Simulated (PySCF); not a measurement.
[Bi(CN)2]+ at several levels of theory

Computed with PySCF 2.14.0 (density fitting, no spin-orbit coupling) at the geometry relaxed with TPSS:

```xyz
5
[Bi(CN)2]+ (singlet)
Bi    0.6586    1.2882    0.0000
C    -0.0362   -0.0707    1.5776
N    -0.3809   -0.7449    2.4813
C    -0.0362   -0.0707   -1.5776
N    -0.3809   -0.7449   -2.4813
```

```
level                                              basis    state  HOMO (eV)  gap (eV)  charge on Bi1 (e)  dipole about the centre of mass (D)  largest force component (eV/Å)
 TPSS     Bi def2-SVP with ECP60, C def2-SVP, N def2-SVP  singlet     -13.75      1.91               1.32                                 3.88                            0.02
 TPSS  Bi def2-TZVP with ECP60, C def2-TZVP, N def2-TZVP  singlet     -13.77      1.94               1.27                                 3.95                            0.62
 TPSS          Bi x2c-SVPall, C x2c-SVPall, N x2c-SVPall  singlet     -13.75      1.89               1.43                                 3.88                            0.75
```

Charges are Mulliken's, which hang on the basis. The relaxation used the grid (50, 194), these runs (75, 302) or, all-electron (x2c bases, spin-free X2C Hamiltonian), (99, 590).

Task: Order these levels, in the first row's basis, by the HOMO–LUMO gap they give here, smallest first.
A. revPBE
B. BP86
C. wB97X
D. M06-L

Result: B (1.75 eV), A (1.79 eV), D (2.15 eV), C (7.97 eV).

Task: And their other results?

Result: 
```
 level    state  HOMO (eV)  gap (eV)  charge on Bi1 (e)  dipole about the centre of mass (D)  largest force component (eV/Å)
  BP86  singlet     -13.79      1.75               1.26                                 3.73                            0.35
 wB97X  singlet     -17.48      7.97               1.42                                 4.75                            1.62
revPBE  singlet     -13.59      1.79               1.27                                 3.78                            0.49
 M06-L  singlet     -13.89      2.15               1.49                                 4.52                            0.59
```

In the first row's basis the gap widens with exact exchange: 1.7 to 2.2 eV for BP86, revPBE, TPSS, M06-L (none); 8.0 eV for wB97X (rising or full at long range).

No frequency check is given that shows the relaxed geometry to be a minimum.

Run times: 7 timed runs behind this (inputs of 5 atoms) needed 2.2 to 16 s of wall time each (median 2.6 s), on 2 threads of AMD EPYC 9R45 (Zen 5). The hosts were shared, so the times are rough.
